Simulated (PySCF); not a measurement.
A GIAO shielding run with PySCF 2.14 (density fitting, non-relativistic, gas phase) on SMILES CS[SiH2][SiH2]N, CH9NSSi2:

```
$ OMP_NUM_THREADS=1 python probes_run.py task.json out

{"job": {"kind": "nmr", "xc": "B97-D", "basis": "pcSseg-1", "pop": false}, "charge": 0, "multiplicity": 1}
C     -3.185347    -0.203118     0.001560
S     -1.665272    -0.906449     0.717966
Si    -0.174167     0.249233    -0.303149
Si     1.914537    -0.542264     0.410094
N      3.109900     0.561614    -0.195822
H     -3.280759     0.865921     0.239226
H     -3.216653    -0.345386    -1.088090
H     -4.029318    -0.742620     0.453022
H     -0.322234     1.708931     0.017543
H     -0.327424     0.121172    -1.788800
H      1.861728    -0.727772     1.901485
H      2.189571    -1.884255    -0.187691
H      3.025711     1.548890     0.019641
H      4.085566     0.283406    -0.202900
```

Hardware: 1 thread of an Arm Neoverse V1, shared host.

**Question.** How large is the calculation?

**Answer.** 66 electrons, 151 basis functions and 852 auxiliary functions.

**Question.** How long does it take, and how much memory does it need?

**Answer.** 19 s of wall time, with 14 SCF cycles; peak memory 0.8 GiB. Times on a shared host scatter by some tens of per cent.

**Question.** And these other runs on the same molecule and hardware: GIAO shielding at B3LYP/pcSseg-1; GIAO shielding at BLYP/pcSseg-1; GIAO shielding at BP86/pcSseg-1; GIAO shielding at HF/pcSseg-1; GIAO shielding at KT2/pcSseg-1; GIAO shielding at KT3/pcSseg-1?

**Answer.** B3LYP/pcSseg-1: 151 functions, 14 s; BLYP/pcSseg-1: 151 functions, 19 s; BP86/pcSseg-1: 151 functions, 19 s; HF/pcSseg-1: 151 functions, 7.8 s; KT2/pcSseg-1: 151 functions, 20 s; KT3/pcSseg-1: 151 functions, 20 s.
